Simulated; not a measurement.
Reactions of `B[CH2][GaH2]`.

Program: an electronic-structure code. Geometries: PBE0-D4/def2-TZVP. ΔE: electronic, gas phase. CBS: MP2 limit from def2 TZ/QZ plus the TZ coupled-cluster correction, frozen cores. This one scheme is used for every species. Functionals use def2-TZVPP. Triplets are unrestricted, without spin–orbit coupling. Elements past krypton have def2 core potentials. For Ga, I, Se outer-core shells are correlated without core-valence functions, which leaves a few kJ/mol of doubt a bond. Scalar relativity is left out up to krypton. Each species was taken in one conformer, which may not be the lowest. Close contacts that the SMILES don't draw, and that count in the energies: I···B 2.50 Å in `BCI`; Ga···S 2.62 Å in `S[CH2][GaH2]`.

```json
{"reaction": "`B[CH2][GaH2]` + `F[SiH2]N[SiH3]` → `B[SiH2]N[SiH2]F` + `[CH3][GaH2]`", "r2SCAN-D4 (kJ/mol)": "64", "RPA@PBE/def2-TZVPP (kJ/mol)": "69", "MP2/CBS(def2) (kJ/mol)": "76", "CCSD(T)/CBS(def2) (kJ/mol)": "69"}
{"reaction": "`B[CH2][GaH2]` + `OBCl` → `O[B](Cl)[GaH2]` + `BC`", "r2SCAN-D4 (kJ/mol)": "38", "RPA@PBE/def2-TZVPP (kJ/mol)": "42", "MP2/CBS(def2) (kJ/mol)": "47", "CCSD(T)/CBS(def2) (kJ/mol)": "41"}
{"reaction": "`B[CH2][GaH2]` + HI → `BCI` + `[GaH3]`", "r2SCAN-D4 (kJ/mol)": "46", "RPA@PBE/def2-TZVPP (kJ/mol)": "43", "MP2/CBS(def2) (kJ/mol)": "42", "CCSD(T)/CBS(def2) (kJ/mol)": "45"}
{"reaction": "`B[CH2][GaH2]` + HCl → `BCCl` + `[GaH3]`", "r2SCAN-D4 (kJ/mol)": "97", "RPA@PBE/def2-TZVPP (kJ/mol)": "99", "MP2/CBS(def2) (kJ/mol)": "108", "CCSD(T)/CBS(def2) (kJ/mol)": "103"}
{"reaction": "`B[CH2][GaH2]` + `CB(N)N` → `BNB(C)N` + `[CH3][GaH2]`", "r2SCAN-D4 (kJ/mol)": "-94", "RPA@PBE/def2-TZVPP (kJ/mol)": "-96", "MP2/CBS(def2) (kJ/mol)": "-92", "CCSD(T)/CBS(def2) (kJ/mol)": "-94"}
{"reaction": "`B[CH2][GaH2]` + H₂S → `S[CH2][GaH2]` + BH₃", "r2SCAN-D4 (kJ/mol)": "89", "RPA@PBE/def2-TZVPP (kJ/mol)": "84", "MP2/CBS(def2) (kJ/mol)": "85", "CCSD(T)/CBS(def2) (kJ/mol)": "87"}
{"reaction": "`B[CH2][GaH2]` → `[BH2][GaH2]` + `[CH2]` (triplet)", "r2SCAN-D4 (kJ/mol)": "499", "RPA@PBE/def2-TZVPP (kJ/mol)": "501", "MP2/CBS(def2) (kJ/mol)": "543", "CCSD(T)/CBS(def2) (kJ/mol)": "522"}
{"reaction": "`B[CH2][GaH2]` + PH₃ → `[PH2][GaH2]` + `BC`", "r2SCAN-D4 (kJ/mol)": "-30", "RPA@PBE/def2-TZVPP (kJ/mol)": "-17", "MP2/CBS(def2) (kJ/mol)": "-22", "CCSD(T)/CBS(def2) (kJ/mol)": "-24"}
{"reaction": "`B[CH2][GaH2]` + `C[SeH]` → `B[Se]C` + `[CH3][GaH2]`", "r2SCAN-D4 (kJ/mol)": "-64", "RPA@PBE/def2-TZVPP (kJ/mol)": "-62", "MP2/CBS(def2) (kJ/mol)": "-65", "CCSD(T)/CBS(def2) (kJ/mol)": "-64"}
{"reaction": "`B[CH2][GaH2]` + `BN` → `B[NH][GaH2]` + `BC`", "r2SCAN-D4 (kJ/mol)": "-16", "RPA@PBE/def2-TZVPP (kJ/mol)": "-20", "MP2/CBS(def2) (kJ/mol)": "-19", "CCSD(T)/CBS(def2) (kJ/mol)": "-19"}
```

Largest T1 diagnostic: 0.014, for `[PH2][GaH2]`.

Wall-clock times of runs on species here (2 to 13 atoms): PBE0-D4/def2-TZVPP single point (25 runs), 0.2 to 4.5 s each on 2 to 4 threads; r2SCAN-D4/def2-TZVPP single point (25 runs), 0.45 to 6.5 s each on 2 to 4 threads; CCSD(T)/def2-TZVPP single point (25 runs), 0.25 s to 3.4 min each on 2 to 4 threads, plus one NVIDIA H100 GPU for 3 of the runs; PBE0-D4/def2-TZVP relaxation (25 runs), 0.6 to 66 s each on 2 to 4 threads, plus one NVIDIA H100 GPU for one of the runs; PBE0-D4/def2-TZVP vibrational analysis (25 runs), 1.5 s to 3.3 min each on 2 to 4 threads, plus one NVIDIA H100 GPU for one of the runs. They ran on various AMD EPYC and Arm Neoverse processors (where recorded). Some hosts and some GPUs were shared, and the program was a development build.
